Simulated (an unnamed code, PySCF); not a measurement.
CF3O2S, SMILES FC([S](=O)=O)(F)F (connectivity only; charge and spin as stated), charge -1, multiplicity 1.

Geometry optimised at B3LYP-D3(BJ)/def2-SVPD. The spin state was assumed, not searched. The isomer is the one that the SMILES or the coordinates give; other isomers of the formula were not compared.

Estimates of the vertical detachment energy (IE) of the anion in eV. Rows of orbital energies are one-electron estimates, which approximate functionals can put far too low.

| level | IE |
|---|---|
| −ε(HOMO), −ε(LUMO), HF/def2-SVPD (PySCF) | 5.23 |
| −ε(HOMO), −ε(LUMO), PBE/def2-SVPD (PySCF) | 0.34 |
| ΔSCF, PBE0/def2-SVPD (unnamed code), final states of multiplicity 2 | 3.91 |
| ΔSCF, PBE/def2-SVPD (unnamed code), final states of multiplicity 2 | 3.58 |

**Question.** What vertical singlet–triplet gap does ΔSCF give with PBE0/def2-SVPD (unnamed code) and with PBE/def2-SVPD (unnamed code)? (An estimate is asked for; the answer gives what the named calculation found.)

**Answer.** 4.01 and 3.78 eV (triplet above singlet where positive).
